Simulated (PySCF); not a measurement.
Job file and geometry (Å, from GFN2-xTB) of an NMR shielding run on `InChI=1S/C4H13NSeSi2/c1-4(2)8(3-6)5-7/h5-6,8H,1,3H2,2,7H3/t8-/m1/s1`, PySCF 2.14.0, density-fitted response routines, GIAO PBE0/pcSseg-1 NMR shielding, non-relativistic, gas phase; density fitting, a coarse starting grid and PySCF grid level 2 are the driver's defaults:

```
$ OMP_NUM_THREADS=1 python probes_run.py task.json out

{"job": {"kind": "nmr", "xc": "PBE0", "basis": "pcSseg-1"}, "charge": 0, "multiplicity": 1}
C      0.145484     2.260428     0.598663
C     -0.381736     1.291608    -0.139052
C     -1.748833     1.432016    -0.736692
Si     0.502485    -0.342277    -0.501102
C      2.272770    -0.369941     0.204326
Se     3.319048     1.051501    -0.642427
N     -0.276230    -1.700354     0.243185
Si    -1.881690    -2.310981     0.016777
H      1.129910     2.183358     1.030612
H     -0.379908     3.182849     0.797870
H     -1.683552     1.402693    -1.823190
H     -2.220503     2.366238    -0.438107
H     -2.378017     0.599423    -0.425955
H      0.561822    -0.574963    -1.953200
H      2.760813    -1.312255    -0.033130
H      2.301924    -0.211849     1.280586
H      4.605838     0.619274    -0.113963
H      0.224342    -2.121870     1.009191
H     -2.818020    -1.683219     0.957193
H     -1.814523    -3.751358     0.264598
H     -2.250352    -1.993373    -1.358244
```

Question: Write the output of this run.

Answer: 
```
coarse grid: 78136 points
cycle   1  E = -3194.3866569315  dE = -4.138e-01  |g| = 8.502e-01  |ddm| = 4.231e+00
cycle   2  E = -3194.3494299427  dE =  3.723e-02  |g| = 7.838e-01  |ddm| = 1.106e+00
cycle   3  E = -3194.4585218977  dE = -1.091e-01  |g| = 2.098e-01  |ddm| = 8.245e-01
cycle   4  E = -3194.4678678848  dE = -9.346e-03  |g| = 4.928e-02  |ddm| = 2.202e-01
cycle   5  E = -3194.4683686091  dE = -5.007e-04  |g| = 1.277e-02  |ddm| = 5.448e-02
cycle   6  E = -3194.4684080501  dE = -3.944e-05  |g| = 3.587e-03  |ddm| = 1.432e-02
cycle   7  E = -3194.4684107354  dE = -2.685e-06  |g| = 1.565e-03  |ddm| = 4.223e-03
final grid: 162592 points
cycle   8  E = -3194.4684800445  dE =  1.108e-06  |g| = 2.664e-03  |ddm| = 4.111e-03
cycle   9  E = -3194.4684760899  dE =  3.955e-06  |g| = 4.719e-03  |ddm| = 6.190e-03
cycle  10  E = -3194.4684818765  dE = -5.787e-06  |g| = 2.233e-04  |ddm| = 3.949e-03
cycle  11  E = -3194.4684818894  dE = -1.291e-08  |g| = 1.959e-05  |ddm| = 2.139e-04
cycle  12  E = -3194.4684818895  dE = -7.913e-11  |g| = 6.597e-06  |ddm| = 2.653e-05
converged SCF energy = -3194.4684818895

GIAO shielding tensors (ppm)
atom      isotropic    diamagn.    paramagn.     s11        s22        s33       span
  0 C       52.371     253.806    -201.435    -59.078     66.006    150.186    209.264
  1 C       36.146     266.854    -230.708    -80.169     13.988    174.618    254.788
  2 C      159.478     248.058     -88.580    145.702    148.754    183.979     38.277
  3 Si     368.987     882.558    -513.571    344.321    366.326    396.315     51.994
  4 C      182.178     255.762     -73.584    168.082    182.496    195.957     27.875
  5 Se    1914.826    2997.597   -1082.772   1616.797   1715.037   2412.643    795.846
  6 N      257.977     327.102     -69.125    236.501    253.738    283.692     47.191
  7 Si     405.565     879.668    -474.103    366.278    387.469    462.949     96.672
  8 H       25.715      32.803      -7.088     21.494     25.943     29.708      8.214
  9 H       25.617      31.269      -5.652     23.169     24.971     28.710      5.542
 10 H       29.562      29.825      -0.263     26.020     27.956     34.711      8.692
 11 H       29.698      30.124      -0.426     25.862     28.164     35.069      9.207
 12 H       29.525      31.642      -2.117     24.447     29.902     34.226      9.779
 13 H       26.746      30.813      -4.067     23.476     26.074     30.686      7.210
 14 H       29.748      31.841      -2.093     21.788     29.627     37.828     16.039
 15 H       29.675      33.787      -4.111     23.037     29.218     36.771     13.734
 16 H       29.526      29.389       0.137     19.350     25.572     43.654     24.305
 17 H       32.297      34.440      -2.143     22.234     31.860     42.797     20.562
 18 H       26.826      29.545      -2.719     22.826     25.212     32.438      9.612
 19 H       26.898      28.183      -1.285     22.686     25.029     32.978     10.292
 20 H       26.976      29.721      -2.745     24.159     25.619     31.151      6.992
```

Relativistic effects, spin–orbit coupling among them, are left out; they matter for Se and for the light atoms bonded to it.

Size and cost of the density-fitted run: 239 basis functions, 69 s wall time on 1 thread of an Arm Neoverse V1, shared host; peak memory 1.2 GiB.
